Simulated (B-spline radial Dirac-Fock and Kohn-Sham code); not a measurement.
**Compton profile of Ra**

System: the Ra atom, configuration [Rn] 6d1 7s1 (not the ground configuration).

These are calculated numbers from an atomic code on a B-spline grid; the model is the impulse approximation on Dirac-Fock densities. pz is in atomic units of momentum; subshell profiles are per electron, for a selection of subshells; open shells are spread over both j values by their weights.

| pz | J total | J 4p3/2 | J 4d3/2 | J 6d3/2 | J 7s1/2 |
| --- | --- | --- | --- | --- | --- |
| 0.2 | 12.26 | 0.0856 | 0.0635 | 0.816 | 1.00 |
| 0.3 | 11.39 | 0.0856 | 0.0635 | 0.743 | 0.400 |
| 0.4 | 10.72 | 0.0856 | 0.0635 | 0.610 | 0.146 |
| 0.5 | 10.13 | 0.0856 | 0.0635 | 0.462 | 0.0866 |
| 0.6 | 9.541 | 0.0855 | 0.0635 | 0.332 | 0.0823 |
| 0.8 | 8.375 | 0.0855 | 0.0635 | 0.159 | 0.0666 |
| 1 | 7.370 | 0.0853 | 0.0635 | 0.0729 | 0.0360 |
| 1.2 | 6.628 | 0.0851 | 0.0635 | 0.0327 | 0.0158 |
| 1.4 | 6.113 | 0.0847 | 0.0635 | 0.0147 | 0.00726 |
| 1.6 | 5.740 | 0.0842 | 0.0635 | 0.00707 | 0.00483 |
| 1.8 | 5.432 | 0.0834 | 0.0634 | 0.00421 | 0.00451 |
| 2 | 5.140 | 0.0825 | 0.0633 | 0.00334 | 0.00446 |
| 2.5 | 4.406 | 0.0788 | 0.0630 | 0.00315 | 0.00321 |
| 3 | 3.734 | 0.0734 | 0.0621 | 0.00266 | 0.00157 |
| 4 | 2.856 | 0.0584 | 0.0584 | 0.00108 | 0.000452 |
| 5 | 2.406 | 0.0410 | 0.0513 | 0.000333 | 0.000415 |
| 7 | 1.742 | 0.0153 | 0.0315 | 0.000169 | 0.000141 |
| 10 | 1.016 | 0.00610 | 0.00958 | 8.84e-05 | 4.70e-05 |
| 15 | 0.5011 | 0.00444 | 0.00240 | 1.29e-05 | 1.67e-05 |
| 20 | 0.2853 | 0.00135 | 0.00220 | 1.10e-05 | 4.50e-06 |
| 30 | 0.1135 | 0.000397 | 0.000801 | 4.47e-06 | 2.76e-06 |
| 40 | 0.05406 | 0.000313 | 0.000205 | 1.16e-06 | < 1e-6 |
| 60 | 0.01761 | 8.06e-05 | 1.62e-05 | < 1e-6 | < 1e-6 |
| 100 | 0.004031 | 5.31e-06 | < 1e-6 | < 1e-6 | < 1e-6 |

Question: What is the peak value J(0), and which subshell contributes most to it?

Answer: J(0) = 13.63. The 7s1/2 subshell gives the largest part, 16 %.

Mean momentum ⟨p⟩ by subshell (a.u.): 1s1/2 102, 2s1/2 36.5, 2p1/2 47.5, 2p3/2 39.2, 3s1/2 18.2, 3p1/2 21.7, 3p3/2 19.2, 3d3/2 23.1, 3d5/2 22.3, 4s1/2 9.64, 4p1/2 10.9, 4p3/2 9.82, 4d3/2 11.0, 4d5/2 10.7, 4f5/2 11.5, 4f7/2 11.4, 5s1/2 4.61, 5p1/2 4.94, 5p3/2 4.46, 5d3/2 4.41, 5d5/2 4.27, 6s1/2 1.83, 6p1/2 1.84, 6p3/2 1.59, 6d3/2 0.837, 6d5/2 0.808, 7s1/2 0.480.
